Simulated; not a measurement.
Reactions of `C[C](C)(C)[In]([F])[Cl]`.

Computed with an electronic-structure code on PBE0-D4/def2-TZVP structures; ΔE is electronic, products minus reactants. CBS: MP2 limit from def2 TZ/QZ plus the TZ coupled-cluster correction, frozen cores. This one scheme is used for every species. Functionals use def2-TZVPP. Elements past krypton have def2 core potentials. For In, Sn outer-core shells are correlated without core-valence functions, which leaves a few kJ/mol of doubt a bond. One conformer a species, not always the lowest.

| reaction | MP2/CBS(def2) (kJ/mol) | ωB97M-V (kJ/mol) | PBE0-D4 (kJ/mol) | ωB97X-V (kJ/mol) |
| --- | --- | --- | --- | --- |
| `C[C](C)(C)[In]([F])[Cl]` + `C#COC` → `C#[C][In]([F])[Cl]` + `COC(C)(C)C` | -55 | -65 | -47 | -66 |
| `C[C](C)(C)[In]([F])[Cl]` + H–F → `[F][In]([F])[Cl]` + `CC(C)C` | -30 | -57 | -48 | -64 |
| `C[C](C)(C)[In]([F])[Cl]` + `[CH3][SnH]([NH2])[F]` → `[CH3][SnH]([F])[NH]C(C)(C)C` + `[F][InH][Cl]` | 50 | 29 | 34 | 27 |
| `C[C](C)(C)[In]([F])[Cl]` + H₂S → `CC(C)(C)S` + `[F][InH][Cl]` | 29 | 12 | 15 | 10 |

(1) Give the CCSD(T)/CBS values in the same order. (Best estimate.)

Largest T1 diagnostic: 0.016, for `[F][In]([F])[Cl]`.

Answers

(1) The program gave: -63, -41, 40, 25 kJ/mol.

Wall times of runs on species here: PBE0-D4/def2-TZVP vibrational analysis (9 runs), 1.2 s to 5.1 min each. They ran on 2 to 4 threads of various Arm Neoverse and Intel Xeon processors (where recorded), plus one NVIDIA H100 GPU for one of the runs. Some shared hosts and GPUs; development build.
